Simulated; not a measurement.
Valence configurations of the americium ion Am3+ (all share [Rn]). Method: scalar-relativistic Kohn-Sham, SCAN, spin-unpolarised, spherical densities, finite nucleus; meta-GGA in the generalised Kohn-Sham scheme; Fermi nuclear charge, rms radius 5.9048 fm; computed with a radial shooting solver on a logarithmic mesh with Libxc functionals. Order these by energy: 5f4 7p2; 5f3 7p3; 5f4 6d1 7s1; 5f2 6d1 7p3; 5f5.5 6d0.5; 5f5 7p1; 5f6; 5f4.5 6d0.5 7s1; 5f5 6d1.

Answer. From the lowest, in eV above it: 5f6 0.000; 5f5.5 6d0.5 3.672; 5f5 6d1 7.957; 5f4.5 6d0.5 7s1 14.122; 5f5 7p1 15.869; 5f4 6d1 7s1 20.013; 5f4 7p2 36.922; 5f3 7p3 63.930; 5f2 6d1 7p3 83.560. NIST lists [Rn] 5f6 as the ground configuration; this level of theory agrees among the configurations tried. The energies are those of spherical spin-averaged densities, not of single terms. No valid solution was reached for [Rn] 5f5 7s1.

Cost: 10 timed runs behind this (1 unconverged or failed) lasted 0.15 to 1.4 s of wall time each (median 0.15 s), on one thread of Arm Neoverse V2. The hosts were shared, so the times are rough.
